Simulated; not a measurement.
Consider the atomization: `CC1=CC(=O)OC1=O` → 5 C• + 4 H• + 3 O•.

Calculated with an electronic-structure code (gas phase, PBE0-D4/def2-TZVP geometries, no zero-point term in ΔE). CCSD(T)/CBS adds triple-zeta CCSD(T) − MP2 to the extrapolated MP2 energy (def2 sets, frozen cores). This one scheme is used for every species, atoms too. Functionals use def2-TZVPP. HSE06 is defined as in plane-wave codes. No spin–orbit coupling; open shells (•) take unrestricted orbitals. Spin–orbit coupling would lower the free atoms: a little for C, O.

`CC1=CC(=O)OC1=O`:

Cartesian coordinates in Å:
```
C -0.523 1.671 -0.140
C -0.063 0.274 -0.024
C 1.155 -0.265 -0.007
C 1.024 -1.727 0.132
O 1.858 -2.569 0.187
O -0.328 -2.026 0.195
C -1.033 -0.854 0.106
O -2.220 -0.810 0.133
H -1.177 1.780 -1.009
H 0.313 2.363 -0.230
H -1.124 1.942 0.732
H 2.119 0.219 -0.077
```

```tsv
level	ΔE (kJ/mol)
r2SCAN0-D4	5713.0
CAM-B3LYP-D4	5838.5
ωB97M-V	5838.0
revPBE	5815.4
HSE06	5884.9
HF/def2-SVP	4115.6
HF/def2-TZVPP	4026.1
SCS-MP2/def2-TZVPP	5755.2
```

**Question.** What does CCSD(T)/CBS give? (An estimate is asked.)

**Answer.** The program gave: +5797.1 kJ/mol. The listed levels differ from it by -84.1, 41.4, 40.9, 18.3, 87.8, -1681.5, -1771.0, -41.9 kJ/mol.

Largest T1 diagnostic among the species: 0.016.

In def2-TZVPP, CCSD(T) changes the Hartree–Fock value by +1615.3 kJ/mol (the triples alone add +136.3 kJ/mol) and MP2 changes it by +1839.2 kJ/mol; breaking electron pairs costs correlation energy, which Hartree–Fock lacks. Leaving LDA and LC-ωPBE aside and taking each functional with its dispersion term where it has one, the values, not all of them listed here, spread over 577.4 kJ/mol, from BHLYP-D4 to PBE-D4. LDA lies +836.5 kJ/mol from PBE without D4, its usual overbinding. At CCSD(T), def2-SVP lies −237.4 kJ/mol from the extrapolated value and def2-TZVPP −155.7 kJ/mol: correlation converges slowly with the basis, and small sets miss more of it in the bonded molecule than in its fragments.

For atomizations the MP2-based limit and the directly extrapolated one differ by several kJ/mol either way, and by 10 to 25 for some Ge, Se and Sn compounds, so smaller differences from it don't rank the levels.

Wall-clock times of runs on species here (12 atoms): BHLYP-D4/def2-TZVPP single point, 2.6 s; PBE0-D4/def2-TZVPP single point, 3 s; B97M-V/def2-TZVPP single point, 3.8 s; CCSD(T)/def2-SVP single point, 4.9 s; CCSD(T)/def2-TZVPP single point, 13 s; PBE0-D4/def2-TZVP vibrational analysis, 1.7 min. They ran on one NVIDIA H100 GPU, with 2 threads of AMD EPYC 7R13. The hosts and some GPUs were shared, and the program was a development build.
